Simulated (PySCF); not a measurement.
In(H)(OH)2(SH2) (H₅InO₂S), SMILES S.[OH][InH][OH] (of its parts, which are bonded in the computed structure), neutral, multiplicity 1.

Geometry: PBE-D3(BJ)/def2-SVP. The geometry has at least one imaginary mode, so it is a saddle point at that level. The structure was generated by enumeration; whether it is a known compound was not checked. The def2 effective core potentials stand for the cores of In; spin–orbit coupling is left out. Other conformers were not sampled.

These are PBE-D3(BJ)/def2-SVP (PySCF) values and carry that method's errors.

Frequencies are harmonic and unscaled.

| mode | ν (cm⁻¹) | IR (km/mol) | moving atoms (share of kinetic energy) |
|---|---|---|---|
| 1 | 62i | 0.7 | O 59 %, S 20 %, H 15 % |
| 2 | 135 | 1.8 | S 45 %, O 29 %, In 18 % |
| 3 | 156 | 40.1 | O 60 %, S 21 %, H 13 % |
| 4 | 165 | 11.1 | O 52 %, S 24 %, In 18 % |
| 5 | 250 | 9.0 | H 91 %, O 9 % |
| 6 | 291 | 92.4 | H 94 % |
| 7 | 396 | 81.2 | H 87 %, O 9 % |
| 8 | 400 | 75.5 | H 90 % |
| 9 | 489 | 17.0 | H 84 %, O 14 % |
| 10 | 536 | 25.5 | O 85 %, In 9 % |
| 11 | 539 | 9.4 | H 49 %, O 45 % |
| 12 | 576 | 65.6 | H 66 %, O 26 % |
| 13 | 602 | 226.4 | H 95 % |
| 14 | 756 | 24.3 | H 93 % |
| 15 | 786 | 111.9 | H 92 % |
| 16 | 1203 | 16.4 | H 97 % |
| 17 | 1761 | 140.3 | H 99 % |
| 18 | 2305 | 110.4 | H 97 % |
| 19 | 2319 | 230.7 | H 97 % |
| 20 | 3715 | 58.3 | H 94 % |
| 21 | 3716 | 1.6 | H 94 % |
